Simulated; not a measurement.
Basis sets compared for Hg3O2. Charge 0, multiplicity 1. Geometry PBE-D4/def2-SVP. The program on 4 threads of Intel Xeon on a shared host; times are rough, and most runs start from earlier orbitals.

```
atom    x (Å)    y (Å)    z (Å)
 Hg1   3.1146  -0.2967  -1.4442
 Hg2  -2.1057   0.1987   0.9777
 Hg3   0.5459  -0.0503  -0.2547
  O4  -1.1604   1.2422  -0.7005
  O5  -0.3943  -1.0940   1.4217
```

In the def2 sets Hg takes a core potential; there is no spin–orbit coupling. The restricted singlet is unstable towards broken spin symmetry in Hartree–Fock (as tested in another run); at PBE-D4/def2-SVP, PBE-D4/def2-TZVP, PBE0-D4/def2-SVP, PBE0-D4/def2-TZVP this wasn't settled. Another isomer (singlet) lies 1.88 eV lower at PBE0-D4/def2-TZVP; other spin states weren't run for this one.

Binding counts from free atoms (Hg singlet, O triplet) in the same basis, without a counterpoise term.

```tsv
level	functions	energy (Eh)	HOMO (eV)	LUMO (eV)	binding per atom (eV)	wall time
PBE-D4/def2-SVP	124	-610.6037	-4.96	-4.49	0.65	3.5 s
PBE0-D4/def2-SVP	124	-610.4346	-5.87	-3.82	0.30	6 s
```

(1) Estimate the rows for PBE-D4/def2-TZVP (with forces), PBE0-D4/def2-TZVP.

Answers

(1) 
```json
{"level": "PBE-D4/def2-TZVP (with forces)", "functions": "191", "energy (Eh)": "-610.8226", "HOMO (eV)": "-5.24", "LUMO (eV)": "-4.67", "binding per atom (eV)": "0.73", "wall time": "8 s"}
{"level": "PBE0-D4/def2-TZVP", "functions": "191", "energy (Eh)": "-610.6544", "HOMO (eV)": "-6.10", "LUMO (eV)": "-3.98", "binding per atom (eV)": "0.40", "wall time": "13 s"}
```
